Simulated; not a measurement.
C3H4O, SMILES `C=C[C]O` (charge 0, multiplicity 3).

Cartesian coordinates (Å):
```xyz
8

C     -1.4142     0.1576     0.2844
C     -0.2467    -0.3135    -0.2704
C      0.9692     0.3146    -0.2201
O      2.1437    -0.1291    -0.6543
H     -1.4415     1.0993     0.8176
H     -2.3338    -0.4028     0.1916
H     -0.2585    -1.2674    -0.8014
H      2.5818     0.5414    -1.1913
```
Charge 0, spin multiplicity 3.

Task: Give the CASSCF energy (for a triplet in this active space, the same as the ROHF energy) and the corrected energy for frozen-core SC-NEVPT2@CASSCF(2e,2o)/cc-pVTZ // PBE0-D3(BJ)/def2-TZVP.

Result: 
```json
{
 "CASSCF energy": "-190.7344 Ha",
 "corrected_energy": "-191.4187 Ha"
}
```
